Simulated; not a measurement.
Reactions of AlB2H5O, SMILES `[BH2][AlH][BH]O`.

Calculated with an electronic-structure code (gas phase, PBE0-D4/def2-TZVP geometries, no zero-point term in ΔE). CBS: MP2 limit from def2 TZ/QZ plus the TZ coupled-cluster correction, frozen cores. This one scheme is used for every species. Elements past krypton have def2 core potentials. For I, Sb, Sn outer-core shells are correlated without core-valence functions, which leaves a few kJ/mol of doubt a bond. Scalar relativity is left out up to krypton. One conformer a species, not always the lowest. Close contacts that the SMILES don't draw, and that count in the energies: I···B 2.66 Å in `BB(C)I`; Cl···B 2.28 Å in `B[SiH2][SiH2]Cl`.

```tsv
reaction	CCSD/CBS(def2) (kJ/mol)	CCSD(T)/CBS(def2) (kJ/mol)
`[BH2][AlH][BH]O` + `[CH3][AlH][NH][AlH2]` → `[BH2][AlH][AlH][CH3]` + `OB[NH][AlH2]`	-46	-45
`[BH2][AlH][BH]O` + `[CH3][Zn][S][SiH3]` → `[BH2][Zn][S][SiH3]` + `[CH3][AlH][BH]O`	-19	-19
`[BH2][AlH][BH]O` + `CB(F)I` → `O[BH][AlH][F]` + `BB(C)I`	-85	-89
`[BH2][AlH][BH]O` + `[CH3][SnH]([OH])[OH]` → `[BH2][SnH]([OH])[OH]` + `[CH3][AlH][BH]O`	-13	-13
`[BH2][AlH][BH]O` + `BC` → `CBBO` + `[BH2][AlH2]`	-9	-8
`[BH2][AlH][BH]O` + `[F][AlH][SbH2]` → `[BH2][AlH][SbH2]` + `O[BH][AlH][F]`	-8	-8
`[BH2][AlH][BH]O` + `C[SiH2][SiH2]Cl` → `[CH3][AlH][BH]O` + `B[SiH2][SiH2]Cl`	7	-1
`[BH2][AlH][BH]O` + `OCF` → `OBOCF` + `[BH2][AlH2]`	-169	-167
`[BH2][AlH][BH]O` + `[F][AlH][CH2][SiH3]` → `[BH2][AlH][CH2][SiH3]` + `O[BH][AlH][F]`	4	4
`[BH2][AlH][BH]O` + `[CH3][Al]([Cl])[O][SiH3]` → `[BH2][AlH][O][SiH3]` + `[CH3][Al]([Cl])[BH]O`	0	1
```

Largest T1 diagnostic: 0.014, for `[BH2][AlH][BH]O`.

Wall-clock times of runs on species here (6 to 12 atoms): PBE0-D4/def2-TZVP relaxation (26 runs), 3.6 s to 4.4 min each; PBE0-D4/def2-TZVP vibrational analysis (24 runs), 16 s to 7.8 min each. They ran on 2 to 4 threads of various AMD EPYC, Arm Neoverse and Intel Xeon processors (where recorded). Some hosts were shared with other jobs. The program was a development build.
